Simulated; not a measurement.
Reactions of `OC=N[CH2][AlH2]`.

Isolated molecules relaxed with PBE0-D4/def2-TZVP; ΔE leaves out vibrations. CCSD(T)/CBS is the MP2 limit (def2-TZVPP, def2-QZVPP) plus CCSD(T) − MP2 in def2-TZVPP, frozen cores. This one scheme is used for every species, atoms too. Double bonds are as drawn, so ΔE can hold a change between cis and trans. DFT in def2-TZVPP. Open shells (•) are unrestricted, without spin–orbit coupling. Spin–orbit coupling would lower the free atoms: a little for Al, C, O. For Ge outer-core shells are correlated without core-valence functions, so the limit isn't a true one: a few kJ/mol of doubt a bond, and 10 to 20 or more in all where bonds break to atoms. Scalar relativity is left out up to krypton. One conformer a species, not always the lowest.

```json
{"reaction": "`O/C=N/[CH2][AlH2]` + `NBO` → `OB[NH][AlH2]` + `C/N=C/O`", "B2PLYP (kJ/mol)": "-103", "r2SCAN-D4 (kJ/mol)": "-101", "CCSD/CBS(def2) (kJ/mol)": "-103", "ωB97M-V (kJ/mol)": "-100"}
{"reaction": "`O/C=N/[CH2][AlH2]` + H–F → `O/C=N/CF` + `[AlH3]`", "B2PLYP (kJ/mol)": "41", "r2SCAN-D4 (kJ/mol)": "40", "CCSD/CBS(def2) (kJ/mol)": "51", "ωB97M-V (kJ/mol)": "41"}
{"reaction": "`O/C=N/[CH2][AlH2]` + `NB(O)F` → `OB(F)[NH][AlH2]` + `C/N=C/O`", "B2PLYP (kJ/mol)": "-122", "r2SCAN-D4 (kJ/mol)": "-119", "CCSD/CBS(def2) (kJ/mol)": "-121", "ωB97M-V (kJ/mol)": "-119"}
{"reaction": "`O/C=N/[CH2][AlH2]` + `C[O][GeH3]` → `C[O][GeH2][AlH2]` + `C/N=C/O`", "B2PLYP (kJ/mol)": "-34", "r2SCAN-D4 (kJ/mol)": "-37", "CCSD/CBS(def2) (kJ/mol)": "-36", "ωB97M-V (kJ/mol)": "-31"}
{"reaction": "`O/C=N/[CH2][AlH2]` → `[CH3][AlH][C](=N)O`", "B2PLYP (kJ/mol)": "-81", "r2SCAN-D4 (kJ/mol)": "-84", "CCSD/CBS(def2) (kJ/mol)": "-83", "ωB97M-V (kJ/mol)": "-84"}
{"reaction": "`O/C=N/[CH2][AlH2]` + H₂ → `C/N=C/O` + `[AlH3]`", "B2PLYP (kJ/mol)": "-36", "r2SCAN-D4 (kJ/mol)": "-27", "CCSD/CBS(def2) (kJ/mol)": "-36", "ωB97M-V (kJ/mol)": "-32"}
{"reaction": "`O/C=N/[CH2][AlH2]` + `OB1CC1` → `[AlH2][O]B1CC1` + `C/N=C/O`", "B2PLYP (kJ/mol)": "-166", "r2SCAN-D4 (kJ/mol)": "-161", "CCSD/CBS(def2) (kJ/mol)": "-165", "ωB97M-V (kJ/mol)": "-158"}
{"reaction": "`O/C=N/[CH2][AlH2]` → `C[O][Al]1[CH2][NH]1`", "B2PLYP (kJ/mol)": "-97", "r2SCAN-D4 (kJ/mol)": "-96", "CCSD/CBS(def2) (kJ/mol)": "-106", "ωB97M-V (kJ/mol)": "-94"}
{"reaction": "`O/C=N/[CH2][AlH2]` + H–F → `F[CH2][AlH2]` + `N=CO`", "B2PLYP (kJ/mol)": "33", "r2SCAN-D4 (kJ/mol)": "33", "CCSD/CBS(def2) (kJ/mol)": "40", "ωB97M-V (kJ/mol)": "32"}
{"reaction": "`O/C=N/[CH2][AlH2]` → Al• + 2 C• + 6 H• + N• + O•", "B2PLYP (kJ/mol)": "3906", "r2SCAN-D4 (kJ/mol)": "3952", "CCSD/CBS(def2) (kJ/mol)": "3871", "ωB97M-V (kJ/mol)": "3962"}
```

**Question.** Give the CCSD(T)/CBS values in the same order. (An estimate is asked.)

**Answer.** The program gave: -103, 54, -120, -36, -85, -31, -161, -103, 43, 3941 kJ/mol.

Largest T1 diagnostic: 0.018, for Al•.

Wall times of runs on species here (2 to 11 atoms): PBE0-D4/def2-TZVPP single point (18 runs), 0.05 to 3.8 s each on 2 to 4 threads; B97M-V/def2-TZVPP single point (13 runs), 0.15 to 12 s each on 2 threads; CCSD(T)/def2-QZVPP single point (5 runs), 0.15 s to 9.2 min each on 2 threads, plus one NVIDIA H100 GPU for one of the runs; PBE0-D4/def2-TZVP relaxation (18 runs), 0.15 to 40 s each on 2 to 4 threads; MP2/def2-QZVPP single point (13 runs), 6.5 to 27 s each on 2 to 4 threads; PBE0-D4/def2-TZVP vibrational analysis (13 runs), 0.15 s to 2.8 min each on 2 threads. They ran on various AMD EPYC, Arm Neoverse and Intel Xeon processors (where recorded). Some hosts and some GPUs were shared, and the program was a development build.
